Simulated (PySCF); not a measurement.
A PySCF script (with the pyscf-properties extension) for the NMR shieldings of `C(C#C)#C[SiH2]SC`, C5H6SSi, on a GFN2-xTB geometry:

```python
import basis_set_exchange as bse
import numpy as np
from pyscf import gto, dft
from pyscf.prop import nmr

atoms = """
C     3.978057    0.332812   -0.628640
C     2.910327   -0.058227   -0.228287
C     1.700858   -0.480727    0.219908
C     0.622211   -0.874866    0.615908
Si   -1.051585   -1.334308    1.232531
S    -2.147907    0.491796    1.561297
C    -2.056608    1.215987   -0.104954
H     4.909250    0.667586   -0.975568
H    -0.995588   -1.959422    2.541849
H    -1.739916   -2.096796    0.192225
H    -2.577572    0.577316   -0.812302
H    -2.539730    2.186100   -0.054142
H    -1.016184    1.333236   -0.392870
"""
names = dict.fromkeys(["C", "Si", "S", "H"], "pcSseg-1")
basis = {el: gto.basis.parse(bse.get_basis(n, elements=[el], fmt="nwchem")) for el, n in names.items()}
mol = gto.M(atom=atoms, basis=basis, charge=0, verbose=0)
mf = dft.RKS(mol, xc="PBE0")
mf.grids.level = 2
mf.grids.alignment = dft.numint.BLKSIZE   # the property module wants whole blocks of grid points
mf.conv_tol = 1e-9
mf.kernel()

calc = nmr.RKS(mf)   # GIAO
C = mf.mo_coeff
Co = C[:, mf.mo_occ > 0]
resp = mf.gen_response(singlet=True, hermi=2)
def vind(x):   # induced exchange potential for any number of trial vectors
    d = np.einsum("pi,xij,qj->xpq", C, 2 * x.reshape(-1, C.shape[1], Co.shape[1]), Co, optimize=True)
    return np.einsum("xpq,pi,qj->xij", resp(d - d.transpose(0, 2, 1)), C, Co, optimize=True).ravel()
mo1, _ = nmr.rhf.solve_mo1(calc, with_cphf=vind)
sigma = calc.kernel(mo1)
for i, s in enumerate(sigma):   # ppm
    w = np.linalg.eigvalsh((s + s.T) / 2)
    print("%2d %-2s iso %8.1f  s11 %8.1f  s22 %8.1f  s33 %8.1f" % (i, mol.atom_pure_symbol(i), w.mean(), *w))
```

**Question.** What does it print?

**Answer.** 
```
 0 C  iso    110.9  s11     33.5  s22     35.0  s33    264.1
 1 C  iso    113.1  s11     24.1  s22     24.4  s33    290.8
 2 C  iso     85.6  s11     -3.9  s22      6.1  s33    254.6
 3 C  iso    107.2  s11      6.6  s22     19.8  s33    295.3
 4 Si iso    400.5  s11    358.5  s22    396.2  s33    446.8
 5 S  iso    687.3  s11    614.5  s22    639.0  s33    808.4
 6 C  iso    172.5  s11    163.1  s22    164.2  s33    190.1
 7 H  iso     30.2  s11     24.9  s22     25.0  s33     40.8
 8 H  iso     26.8  s11     22.8  s22     24.9  s33     32.8
 9 H  iso     26.7  s11     22.3  s22     25.4  s33     32.5
10 H  iso     29.7  s11     24.6  s22     27.0  s33     37.5
11 H  iso     29.5  s11     23.8  s22     26.7  s33     38.1
12 H  iso     29.3  s11     23.0  s22     28.9  s33     36.1
```

These numbers come from an equivalent density-fitted implementation of the same equations, which agrees with the script to about 0.01 ppm for H and up to a few tenths of a ppm for heavy atoms, so last digits may differ.

**Question.** Turn these shieldings into chemical shifts. Scale: 13C (186.93 ppm) and 29Si (349.16 ppm) and 1H (31.72 ppm) against TMS; 33S (503.73 ppm) vs CS2 (reference shieldings calculated alike).

**Answer.** Averaging equivalent atoms: C 2: 101.3; C 3: 79.7; C 0: 76.0; C 1: 73.8; C 6: 14.4; Si 4: -51.4; S 5: -184; H 8/9: 4.94; H 10/11/12: 2.20; H 7: 1.48 ppm. 

Size and cost of the density-fitted run: 163 basis functions, 25 s wall time on 1 thread of an Arm Neoverse V2, shared host; peak memory 0.73 GiB.
